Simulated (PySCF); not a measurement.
1-(chloromethyl)-1-methylcyclopropane (C5H9Cl), SMILES CC1(CCl)CC1. Atoms are numbered in the order given.

```xyz
15

C      1.4625     0.2699    -1.0348
C      0.4118    -0.5252    -0.3010
C     -0.0009     0.0362     1.0296
Cl    -0.8491     1.6128     0.8640
C     -0.6436    -1.2382    -1.0952
C      0.4283    -2.0288    -0.4047
H      1.7062    -0.1935    -2.0018
H      1.1039     1.2931    -1.2250
H      2.3923     0.3370    -0.4466
H     -0.6941    -0.6371     1.5516
H      0.8692     0.2167     1.6774
H     -1.6576    -1.2698    -0.6868
H     -0.6034    -1.1492    -2.1840
H      0.1527    -2.6161     0.4761
H      1.2167    -2.4814    -1.0124
```
Charge 0, spin multiplicity 1.

The structure is a stationary point at PBE0-D3(BJ)/def2-SVP. The values are those of a single conformer.

Two levels are set side by side: PBE/pcSseg-1 (PySCF) and KT2/pcSseg-1 (PySCF). GIAO shifts against HCl (³⁵Cl), TMS (¹H), TMS (¹³C) at the same level; non-relativistic, no solvent, atoms listed together averaged. Without spin–orbit terms, shifts of atoms bonded to Cl or Br come out too high at both levels. Differences are taken from unrounded values.

```
quantity                PBE
--------------------  -----
δ(¹³C) of C1 (ppm)     24.9
δ(¹³C) of C2 (ppm)     22.7
δ(¹³C) of C3 (ppm)     65.8
δ(³⁵Cl) of Cl4 (ppm)  102.2
```

### Question
These are the PBE values. What does KT2 give? (Estimate from the structure and the level; the computed values follow.)

### Answer

```
quantity               KT2  PBE minus KT2
--------------------  ----  -------------
δ(¹³C) of C1 (ppm)    24.5            0.4
δ(¹³C) of C2 (ppm)    22.3            0.5
δ(¹³C) of C3 (ppm)    64.1            1.7
δ(³⁵Cl) of Cl4 (ppm)  94.6            7.7
```

Rough cost on one machine, each run with all the roots and properties that it gave: KT2 against PBE within a factor of 2.
